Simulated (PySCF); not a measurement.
CH5N2 (SMILES NC=[NH2+]), charge +1, singlet, geometry from GFN2-xTB, with bond 5-1 at 1.25 times its length.

Here is a job for PySCF.
```python
from pyscf import gto, scf, dft

mol = gto.M(
    atom='''
N     1.14797274    0.20018934    0.03700286
C     0.00000738   -0.40400940    0.15397542
N    -1.14797868    0.12474531   -0.16084144
H     1.21954645    1.14751701   -0.31697552
H     2.22746976   -0.37100086    0.36123311
H     0.00002593   -1.41964718    0.54105366
H    -1.21958691    1.06736807   -0.52715794
H    -2.01155856   -0.38896122   -0.05028975
''',
    basis='sto-3g',
    charge=1,
    verbose=5,
)

mf = dft.RKS(mol)
mf.xc = 'pbe'
mf.kernel()
mo_i, mo_e, stable_i, stable_e = mf.stability(internal=True, external=True, return_status=True, nroots=6, tol=1e-6)
print('internally stable:', stable_i, ' externally stable:', stable_e)
if not stable_e:
    umf = mf.to_uhf() if not hasattr(mf, 'xc') else mf.to_uks()
    umf.scf_summary = {}
    umf.kernel(umf.make_rdm1(mo_e, umf.mo_occ))
```

Problem. Estimate the total energy that PBE/STO-3G run with PySCF returns for this input.

Solution. -148.2701 Eh

Problem. Give the Mulliken (on the basis functions themselves) charges in atom order at the level PBE/STO-3G.

Solution. N1 -0.26, C2 0.19, N3 -0.32, H4 0.29, H5 0.30, H6 0.19, H7 0.30, H8 0.32

Problem. What HOMO-LUMO gap does PBE/STO-3G give?

Solution. 6.01 eV

Problem. Predict the HOMO energy from PBE/STO-3G.

Solution. -11.46 eV

Problem. Give the number of basis functions at the level PBE/STO-3G.

Solution. 20

Problem. Predict the nuclear repulsion energy from PBE/STO-3G.

Solution. 79.0279 Eh
